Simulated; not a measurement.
Isomers of CH8GeSi2, relaxed with PBE0-D4/def2-TZVP; electronic energies, one conformer each and not always the lowest. Functionals use def2-TZVPP; CBS adds triple-zeta CCSD(T) − MP2 to the MP2 limit of def2-TZVPP and def2-QZVPP.

Outer-core shells of Ge are correlated without core-valence functions. Scalar relativity is left out up to krypton. Spin–orbit coupling is left out.

Task: Order them by energy at frozen-core CCSD(T)/CBS, lowest first. (Best estimate.)
A. `[GeH3][CH]1[SiH2][SiH2]1`
B. `[SiH3][GeH]1[CH2][SiH2]1`
C. `[SiH3][SiH]1[CH2][GeH2]1`
D. `[CH3][GeH]1[SiH2][SiH2]1`
E. `[CH2]1[SiH2][SiH2][GeH2]1`

Result: E (0.0 kcal/mol), D (12.4 kcal/mol), B (16.0 kcal/mol), C (20.3 kcal/mol), A (23.2 kcal/mol).

Task: How do r2SCAN-D4, MP2/CBS(def2), ωB97M-V, PBE-D4 place them (kcal/mol, against `[CH2]1[SiH2][SiH2][GeH2]1`)? (Best estimate.)

Result: Computed: 
```json
{"isomer": "`[GeH3][CH]1[SiH2][SiH2]1`", "r2SCAN-D4": "23.1", "MP2/CBS(def2)": "22.5", "ωB97M-V": "22.8", "PBE-D4": "24.5"}
{"isomer": "`[SiH3][GeH]1[CH2][SiH2]1`", "r2SCAN-D4": "15.7", "MP2/CBS(def2)": "15.4", "ωB97M-V": "16.4", "PBE-D4": "16.3"}
{"isomer": "`[SiH3][SiH]1[CH2][GeH2]1`", "r2SCAN-D4": "19.5", "MP2/CBS(def2)": "20.5", "ωB97M-V": "21.0", "PBE-D4": "19.5"}
{"isomer": "`[CH3][GeH]1[SiH2][SiH2]1`", "r2SCAN-D4": "10.6", "MP2/CBS(def2)": "13.1", "ωB97M-V": "13.5", "PBE-D4": "9.8"}
```

Wall times of runs on species here (12 atoms): PBE-D4/def2-TZVPP single point (5 runs), 2.4 to 3.5 s each; B97M-V/def2-TZVPP single point (2 runs), 6.5 to 13 s each; PBE0-D4/def2-TZVP relaxation (5 runs), 17 to 90 s each; CCSD(T)/def2-TZVPP single point (5 runs), 2.1 to 4.1 min each. They ran on 4 threads of various Arm Neoverse and Intel Xeon processors. The hosts were shared, so the times are rough. The program was a development build.
